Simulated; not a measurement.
Values are calculated unless marked as measured or tabulated.
All-electron atom: Rn+ in [Xe] 4f14 5d10 6p5 7s2 (not the ground configuration). Level of theory: Dirac Kohn-Sham, OLYP, spin-unpolarised, spherical densities, finite nucleus; open shells are shared between the two j in proportion to 2j + 1; Fermi nuclear charge, rms radius 5.6915 fm (a radial shooting solver on a logarithmic mesh with Libxc functionals).

Normalised radial functions P(r) = r R(r) (large component), r in bohr:

r	6p3/2	7s1/2
0.001785	0.0024	0.0285
0.002078	0.0032	0.0310
0.002439	0.0042	0.0338
0.002862	0.0057	0.0365
0.003358	0.0075	0.0390
0.003941	0.0099	0.0413
0.004625	0.0130	0.0430
0.005428	0.0170	0.0440
0.006369	0.0221	0.0440
0.007474	0.0285	0.0426
0.008771	0.0364	0.0395
0.01029	0.0460	0.0342
0.01208	0.0574	0.0266
0.01418	0.0705	0.0164
0.01663	0.0851	0.0036
0.01952	0.1003	-0.0114
0.02291	0.1149	-0.0277
0.02667	0.1264	-0.0430
0.0313	0.1336	-0.0568
0.03673	0.1324	-0.0656
0.0431	0.1193	-0.0663
0.05058	0.0913	-0.0564
0.05935	0.0471	-0.0345
0.06965	-0.0113	-0.0020
0.08174	-0.0774	0.0362
0.09592	-0.1389	0.0716
0.1126	-0.1794	0.0929
0.1321	-0.1815	0.0894
0.155	-0.1338	0.0558
0.1819	-0.0375	-0.0033
0.2135	0.0870	-0.0711
0.2505	0.2024	-0.1218
0.294	0.2635	-0.1301
0.3422	0.2395	-0.0873
0.4016	0.1206	0.0022
0.4713	-0.0655	0.1062
0.5531	-0.2586	0.1811
0.649	-0.3873	0.1894
0.7616	-0.3948	0.1170
0.8938	-0.2621	-0.0178
1.049	-0.0170	-0.1691
1.231	0.2774	-0.2803
1.444	0.5460	-0.3060
1.695	0.7278	-0.2279
1.989	0.7905	-0.0592
2.334	0.7351	0.1582
2.739	0.5954	0.3676
3.215	0.4236	0.5182
3.772	0.2650	0.5806
4.392	0.1488	0.5507
5.154	0.0687	0.4451
6.048	0.0264	0.3130
7.097	0.0084	0.1940
8.329	0.0021	0.1032
9.774	0.0004	0.0449
11.47	0.0001	0.0154
13.46	0.0000	0.0041

6p3/2: eigenvalue -21.559 eV, 4 radial nodes at r = 0.0677, 0.191, 0.447, 1.06 bohr, <r> = 2.24 bohr, 90 % of the charge inside 3.23 bohr. 7s1/2: eigenvalue -8.339 eV, 6 radial nodes at r = 0.0173, 0.0703, 0.180, 0.400, 0.877, 2.08 bohr, <r> = 4.25 bohr, 90 % of the charge inside 6.08 bohr.

Timing: the calculation behind this took 0.19 s of wall time on one thread (processor not recorded).
